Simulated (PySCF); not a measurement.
## Mayer bond orders and bond lengths

Compound: C5H8F2SSi.
Numbering: `[F:1]/[CH:2]=[C:3](/[F:4])[C@@H:5]1[SiH2:6][CH2:7][C@@H:8]1[SH:9]` (hydrogens: H10 on C2; H11 on C5; H12, H13 on Si6; H14, H15 on C7; H16 on C8; H17 on S9)

Geometry (GFN2-xTB, Å), atoms numbered from 1 in this order:
```
atom  x, y, z in Å
F1    -2.963    1.011   -1.229
C2    -2.665    0.509   -0.019
C3    -1.462    0.015    0.239
F4    -1.264   -0.492    1.480
C5    -0.310   -0.101   -0.676
Si6    0.667   -1.755   -0.412
C7     1.724   -0.444    0.491
C8     0.944    0.673   -0.212
S9     0.568    2.142    0.828
H10   -3.486    0.554    0.679
H11   -0.640    0.192   -1.671
H12   -0.006   -2.771    0.382
H13    1.228   -2.248   -1.667
H14    2.800   -0.399    0.338
H15    1.535   -0.432    1.564
H16    1.484    1.045   -1.084
H17    1.840    2.513    0.959
```

Bond orders from the PBE0/pcSseg-1 density (PySCF). The structure is a single GFN2-xTB conformer in the gas phase; no vibrational or solvent corrections.

Q: Where do the orders between heavy atoms depart from those drawn in the SMILES?

A: The largest departure is 0.184, at C2–C3 (drawn double, 1.816). Drawn single, order below 0.88: C5–Si6 (0.849).

Q: Set the Mayer orders of the bonds between heavy atoms beside their lengths.

A: 
```json
{"bond": "F1–C2", "drawn as": "single", "length (Å)": "1.343", "Mayer order": "0.956"}
{"bond": "C2–C3", "drawn as": "double", "length (Å)": "1.326", "Mayer order": "1.816"}
{"bond": "C3–F4", "drawn as": "single", "length (Å)": "1.355", "Mayer order": "0.906"}
{"bond": "C3–C5", "drawn as": "single", "length (Å)": "1.476", "Mayer order": "0.952"}
{"bond": "C5–Si6", "drawn as": "single", "length (Å)": "1.939", "Mayer order": "0.849"}
{"bond": "Si6–C7", "drawn as": "single", "length (Å)": "1.910", "Mayer order": "0.932"}
{"bond": "C7–C8", "drawn as": "single", "length (Å)": "1.534", "Mayer order": "0.933"}
{"bond": "C8–S9", "drawn as": "single", "length (Å)": "1.839", "Mayer order": "1.045"}
{"bond": "C8–C5", "drawn as": "single", "length (Å)": "1.545", "Mayer order": "0.952"}
```

Bonds between the same two heavy elements. C–F: lowest C3–F4 (0.906, 1.355 Å), highest F1–C2 (0.956, 1.343 Å). C–C: lowest C7–C8 (0.933, 1.534 Å), highest C2–C3 (1.816, 1.326 Å). C–Si: lowest C5–Si6 (0.849, 1.939 Å), highest Si6–C7 (0.932, 1.910 Å).

Q: And the bonds to hydrogen?

A: C–H: 0.94 to 0.95 (5 bonds); H–Si: 0.94 to 0.95 (2 bonds); H–S: 0.93 (1 bond).

Q: Sum the orders of all bonds at each heavy atom with more than one neighbour and set the sums beside the valence in the SMILES.

A: C2 3.721 (drawn 4), C3 3.674 (drawn 4), C5 3.699 (drawn 4), Si6 3.672 (drawn 4), C7 3.754 (drawn 4), C8 3.866 (drawn 4), S9 1.975 (drawn 2). Orders between atoms that aren't bonded are not in these sums.

For a closed shell the Mayer order of atoms A and B is Σ (PS)μν (PS)νμ over the basis functions μ on A and ν on B, with P the density and S the overlap matrix.

The run behind these numbers computed NMR shieldings as well. The run took 88 s of wall time (with the writing of density and orbital grids) on an Arm Neoverse N1 with one thread, shared host, and the process peaked at 0.94 GiB of memory.
